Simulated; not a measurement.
Compare A (`OC1N=C1[SiH3]`) with its isomer B (`C1=NCO[SiH2]1`).

Gas-phase electronic energies from the program, PBE0-D4/def2-TZVP geometries. CBS: MP2 limit from def2 TZ/QZ plus the TZ coupled-cluster correction, frozen cores. Functionals use def2-TZVPP. Each species was taken in one conformer, which may not be the lowest.

A:

Z-matrix (Å, degrees):
```
C
N 1 1.481
C 1 1.442 2 51.3
O 1 1.381 2 118.2 3 104.9
H 1 1.088 2 117.0 3 -110.4
Si 3 1.862 1 152.4 2 174.9
H 4 0.962 1 108.8 2 84.5
H 6 1.482 3 107.8 1 -54.7
H 6 1.482 3 109.4 1 -175.8
H 6 1.483 3 107.6 1 63.8
```

B:

Z-matrix (Å, degrees):
```
C
N 1 1.439
O 1 1.416 2 113.3
H 1 1.096 2 108.2 3 -121.5
H 1 1.096 2 108.2 3 121.5
C 2 1.272 1 114.2 3 -0.0
Si 3 1.652 1 111.7 2 0.0
H 6 1.089 2 118.1 1 180.0
H 7 1.486 3 112.6 1 118.3
H 7 1.486 3 112.6 1 -118.4
```

Q: Which isomer does CCSD(T)/CBS put lower? Give the gap. (An estimate is asked.)

A: the program gave: B, by 56.6 kcal/mol.

Q: Give E(B) − E(A) in kcal/mol with ωB97M-V, MP2/def2-TZVPP, r2SCAN-D4, CCSD(T)/def2-TZVPP, PBE-D4, B2PLYP, CCSD/def2-TZVPP. (Estimate.)

A: The calculation gave: ωB97M-V -56.0, MP2/def2-TZVPP -55.3, r2SCAN-D4 -56.3, CCSD(T)/def2-TZVPP -56.1, PBE-D4 -53.1, B2PLYP -56.0, CCSD/def2-TZVPP -56.6. None reverses the order clearly.

Largest T1 diagnostic: 0.014.

From PBE to PBE0 (25 % exact exchange), in def2-TZVPP and without D4, E(B) − E(A) moves by −2.4 kcal/mol. In def2-TZVPP, CCSD(T) changes the Hartree–Fock value by +2.8 kcal/mol (the triples alone add +0.5 kcal/mol) and MP2 changes it by +3.6 kcal/mol.

Wall-clock times of runs on species here (10 atoms): PBE-D4/def2-TZVPP single point (2 runs), 1.8 to 3.4 s each; PBE0-D4/def2-TZVPP single point (2 runs), 1.8 to 3.9 s each; wB97M-V/def2-TZVPP single point (2 runs), 7.5 to 16 s each; B97M-V/def2-TZVPP single point, 12 s; CCSD(T)/def2-TZVPP single point (2 runs), 73 s to 2.7 min each; PBE0-D4/def2-TZVP vibrational analysis, 3.2 min. They ran on 4 threads of Arm Neoverse N1 or Arm Neoverse V2. The hosts were shared, and the program was a development build.
